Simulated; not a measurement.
Species: Fr II. Configuration: [Hg] 6p5 7s1 (not the ground configuration).

Method: scalar-relativistic Kohn-Sham, PBE, spin-polarised, spherical densities, finite nucleus; open shells are filled with parallel spins first (spin-orbit coupling, left out, can overturn this in heavy ions); Fermi nuclear charge, rms radius 5.6951 fm; computed with a radial shooting solver on a logarithmic mesh with Libxc functionals.

Energy parts (hartree):
part                       energy
total                 -24247.8173
kinetic                27891.7786
electron-nucleus      -60856.4563
Hartree                 9144.2838
exchange-correlation    -427.4233

Orbitals (lengths in bohr, moments of r in powers of bohr):
orbital,occ.,eigenvalue (hartree),<r^2>
1s up,1,-3723.389,0.0003057
1s down,1,-3723.388,0.0003057
2s up,1,-681.5223,0.004600
2s down,1,-681.5217,0.004600
2p up,3,-576.4422,0.004005
2p down,3,-576.4414,0.004005
3s up,1,-168.3895,0.02949
3s down,1,-168.3888,0.02949
3p up,3,-138.7571,0.03102
3p down,3,-138.7563,0.03102
3d up,5,-110.7489,0.02575
3d down,5,-110.7481,0.02575
4s up,1,-41.00830,0.1384
4s down,1,-41.00708,0.1384
4p up,3,-31.30423,0.1597
4p down,3,-31.30293,0.1597
4d up,5,-20.76808,0.1764
4d down,5,-20.76662,0.1764
4f up,7,-9.33134,0.1863
4f down,7,-9.32975,0.1863
5s up,1,-8.49689,0.6289
5s down,1,-8.49362,0.6288
5p up,3,-5.63093,0.8068
5p down,3,-5.62763,0.8062
5d up,5,-2.47239,1.219
5d down,5,-2.46628,1.213
6s up,1,-1.38611,3.398
6s down,1,-1.36014,3.373
6p up,3,-0.76923,5.346
6p down,2,-0.73749,5.316
7s up,1,-0.28566,21.55
7s down,0,-0.25178,20.96

The highest occupied level is 7s up at -7.773 eV. Spin moment in Bohr magnetons: 2. The spin density at the nucleus is 89.03 e/bohr^3 (1s -0.42, 2s 0.32, 3s 0.29, 4s 0.13, 5s 0.60, 6s -9.61, 7s 97.72). The density falls to 0.001 e/bohr^3 at r = 4.84 bohr. The electron density at the nucleus is 4.459e+06 e/bohr^3 (large components only).

Run time: the calculation behind this needed 0.32 s on one thread (processor not recorded).
